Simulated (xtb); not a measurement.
IK, charge -1, doublet, at the geometry of the source list (GFN-xTB shapes and energies of metal compounds can be far from the true ones) (a state made from the parent by changing its charge; the spin is typed, not shown lowest).

xtb was given this input:
```
$ xtb mol.xyz --gfn 2 --chrg -1 --uhf 1 --etemp 10000 --json

# file mol.xyz
2

K     -1.05890000    -0.75220000    -0.90220000
I      1.05890000     0.75220000     0.90220000
```

What does this run give for the partial charges in atom order, total energy (a free energy at this electronic temperature)?


The partial charges in atom order is K1 -0.14, I2 -0.86. The total energy (a free energy at this electronic temperature) comes out as -4.2424 Eh.
